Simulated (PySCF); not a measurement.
**C4H11N2Si: g tensor and hyperfine couplings**

Species: C₄H₁₁N₂Si (doublet state).
Geometry (GFN2-xTB, Å), atoms numbered from 1 in this order:
```xyz
18
C4H11N2Si angstrom
C      0.1026    0.8036    1.6926
C      0.6079   -0.0396    0.5969
C      1.8216    0.7393    0.1403
C      3.0683    0.4501    0.4778
N     -0.3454   -0.1709   -0.4785
Si    -1.9202   -0.8187   -0.2389
N     -2.5806   -0.8025   -1.8343
H      0.4924    0.6897    2.6844
H     -0.4930    1.6632    1.4594
H      0.9342   -1.0187    0.9851
H      1.5882    1.6081   -0.4585
H      3.8978    1.0618    0.1661
H      3.3060   -0.4098    1.0816
H      0.1074   -0.4060   -1.3501
H     -2.5754    0.0264    0.7672
H     -1.9978   -2.2276    0.1735
H     -2.5260    0.0592   -2.3536
H     -3.4969   -1.2012   -1.9495
```

The hyperfine couplings belong to this conformer and change with its torsions.

The species is `[CH2][C@H](C=C)N[SiH2]N` [radical].

Computed with UKS B3LYP, pcH-1 on C H N Si, non-relativistic, mean-field spin-orbit, GIAO in PySCF. Geometry: GFN2-xTB, one conformer, isolated molecule. A GFN2-xTB geometry isn't a minimum of the functional, and hyperfine couplings can be far from their values at a DFT geometry. No stability test was run, so a lower SCF solution isn't excluded.

- g1, g2, g3: 2.00228, 2.00266, 2.00285
- g_iso: 2.00260
- Form of g: rhombic: the two nearest values differ by 33 % of g3 − g1
- ⟨S²⟩: 0.7564 (exact 0.7500)
- α and β electrons: 32, 31
- HOMO–LUMO gap, α and β orbitals: 5.71, 4.68 eV
- Total energy: -558.03363 Eh
- Basis functions: 295

Hyperfine couplings atom by atom, in 10⁻⁴ cm⁻¹; T1 to T3 are the principal values of the dipolar part (1 × 10⁻⁴ cm⁻¹ = 2.998 MHz):

```json
{"atom": "C1", "isotope": "13C", "a_iso": "29.1", "of which spin–orbit": "0.0", "T1": "-26.1", "T2": "-25.8", "T3": "51.9", "Mulliken spin population": "1.02"}
{"atom": "C2", "isotope": "13C", "a_iso": "-8.8", "of which spin–orbit": "0.0", "T1": "-0.9", "T2": "0.1", "T3": "0.8", "Mulliken spin population": "-0.06"}
{"atom": "C3", "isotope": "13C", "a_iso": "25.8", "of which spin–orbit": "0.0", "T1": "-4.6", "T2": "-0.3", "T3": "4.9", "Mulliken spin population": "-0.03"}
{"atom": "C4", "isotope": "13C", "a_iso": "3.2", "of which spin–orbit": "0.0", "T1": "-3.7", "T2": "-3.3", "T3": "7.0", "Mulliken spin population": "0.14"}
{"atom": "N5", "isotope": "14N", "a_iso": "2.3", "of which spin–orbit": "0.0", "T1": "-0.3", "T2": "-0.2", "T3": "0.5", "Mulliken spin population": "0.01"}
{"atom": "Si6", "isotope": "29Si", "a_iso": "-0.2", "of which spin–orbit": "0.0", "T1": "-0.6", "T2": "0.1", "T3": "0.5", "Mulliken spin population": "0.01"}
{"atom": "N7", "isotope": "14N", "a_iso": "0.0", "of which spin–orbit": "0.0", "T1": "-0.1", "T2": "-0.1", "T3": "0.1", "Mulliken spin population": "0.00"}
{"atom": "H8", "isotope": "1H", "a_iso": "-19.7", "of which spin–orbit": "0.0", "T1": "-12.5", "T2": "-0.1", "T3": "12.6", "Mulliken spin population": "-0.04"}
{"atom": "H9", "isotope": "1H", "a_iso": "-19.7", "of which spin–orbit": "0.0", "T1": "-12.5", "T2": "-0.1", "T3": "12.7", "Mulliken spin population": "-0.04"}
{"atom": "H10", "isotope": "1H", "a_iso": "10.3", "of which spin–orbit": "0.0", "T1": "-1.9", "T2": "-1.2", "T3": "3.1", "Mulliken spin population": "0.01"}
{"atom": "H11", "isotope": "1H", "a_iso": "0.2", "of which spin–orbit": "0.0", "T1": "-1.4", "T2": "-0.8", "T3": "2.2", "Mulliken spin population": "0.00"}
{"atom": "H12", "isotope": "1H", "a_iso": "-1.4", "of which spin–orbit": "0.0", "T1": "-1.9", "T2": "-0.4", "T3": "2.2", "Mulliken spin population": "0.00"}
{"atom": "H13", "isotope": "1H", "a_iso": "-2.5", "of which spin–orbit": "0.0", "T1": "-1.3", "T2": "-0.2", "T3": "1.5", "Mulliken spin population": "0.00"}
{"atom": "H14", "isotope": "1H", "a_iso": "0.0", "of which spin–orbit": "0.0", "T1": "-0.8", "T2": "-0.5", "T3": "1.3", "Mulliken spin population": "0.00"}
{"atom": "H15", "isotope": "1H", "a_iso": "4.2", "of which spin–orbit": "0.0", "T1": "-1.2", "T2": "-0.9", "T3": "2.1", "Mulliken spin population": "0.00"}
{"atom": "H16", "isotope": "1H", "a_iso": "-0.1", "of which spin–orbit": "0.0", "T1": "-0.4", "T2": "-0.4", "T3": "0.8", "Mulliken spin population": "0.00"}
{"atom": "H17", "isotope": "1H", "a_iso": "-0.1", "of which spin–orbit": "0.0", "T1": "-0.2", "T2": "-0.1", "T3": "0.4", "Mulliken spin population": "0.00"}
{"atom": "H18", "isotope": "1H", "a_iso": "0.0", "of which spin–orbit": "0.0", "T1": "-0.2", "T2": "-0.2", "T3": "0.4", "Mulliken spin population": "0.00"}
```

The largest Mulliken spin populations are on C1 (+1.02), C4 (+0.14) and C2 (-0.06). C1 is the only atom above +0.15. The angles at C1 add up to 358.7°, so it is planar; its axial dipolar tensor and the negative couplings of its protons fit spin in a p orbital normal to that plane.

Axes: g2 points within 11° of the C1–C2 bond.

Under fast tumbling the dipolar parts average out, and these isotropic splittings remain: 2 × 1H (H8/H9, I = 1/2, 3 lines) with 2.11 mT, 1 × 1H (H10, I = 1/2, 2 lines) with 1.10 mT, 1 × 1H (H15, I = 1/2, 2 lines) with 0.45 mT, 1 × 1H (H13, I = 1/2, 2 lines) with 0.26 mT, 1 × 14N (N5, I = 1, 3 lines) with 0.24 mT and 1 × 1H (H12, I = 1/2, 2 lines) with 0.15 mT.

Nuclei that the bonding pattern makes equivalent are averaged, as if the motion that swaps them (rotation, inversion, ring flip) were fast.

The 13C coupling of C1 (87.2 MHz) shows only in satellite lines or after enrichment, since that isotope makes up about 1.07 % of natural carbon.

Examples of negative spin density at the nucleus (bohr⁻³): C2 (-0.0236), H8/H9 (-0.0132) and H13 (-0.0017).

Run time: the PySCF run behind this (18 atoms in its input) took 78 s on one thread of Arm Neoverse V2, with a peak memory of 1.1 GiB. The host was shared with other jobs.
